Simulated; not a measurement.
Species: ZnF, charge 1, multiplicity 1. 
Coordinates optimised at B3LYP-D3(BJ)/def2-TZVP:
SMILES: [F][Zn+]
```xyz
2

Zn     0.0000     0.0000    -0.3980
F      0.0000     0.0000     1.3268
```
Charge +1, spin multiplicity 1.

Quantity: vertical triplet-singlet gap (E(triplet) - E(singlet); each state is the SCF solution reached for its spin), in kcal/mol. Conventions: valence correlation only, UHF/UKS for unpaired electrons, spin-orbit terms neglected. The frozen core is the preceding noble-gas configuration, with the filled d and f shells of earlier blocks. No relativistic terms. CBS marks a two-point X^-3 extrapolation of the correlation energy; Hartree-Fock from the larger set. The bracket is a focal-point correction in the basis named.

```tsv
level	program	vertical triplet-singlet gap (kcal/mol)
B3LYP/def2-TZVPD	unnamed code	___
PBE0/def2-TZVPD	unnamed code	84.9
MP2/CBS(def2-TZVPPD,def2-QZVPPD)	unnamed code	100.1
SCS-MP2/def2-QZVPPD	unnamed code	98.7
CCSD/CBS(def2-TZVPPD,def2-QZVPPD)	unnamed code	89.9
RI-MP2/CBS(def2-TZVPPD,def2-QZVPPD)+[CCSD(T)-MP2]/def2-QZVPPD	unnamed code	___
CCSD(T)/CBS(def2-TZVPPD,def2-QZVPPD)	unnamed code	92.8
```

Complete the blanks.


- B3LYP/def2-TZVPD, vertical triplet-singlet gap (kcal/mol): 85.2
- RI-MP2/CBS(def2-TZVPPD,def2-QZVPPD)+[CCSD(T)-MP2]/def2-QZVPPD, vertical triplet-singlet gap (kcal/mol): 93.1
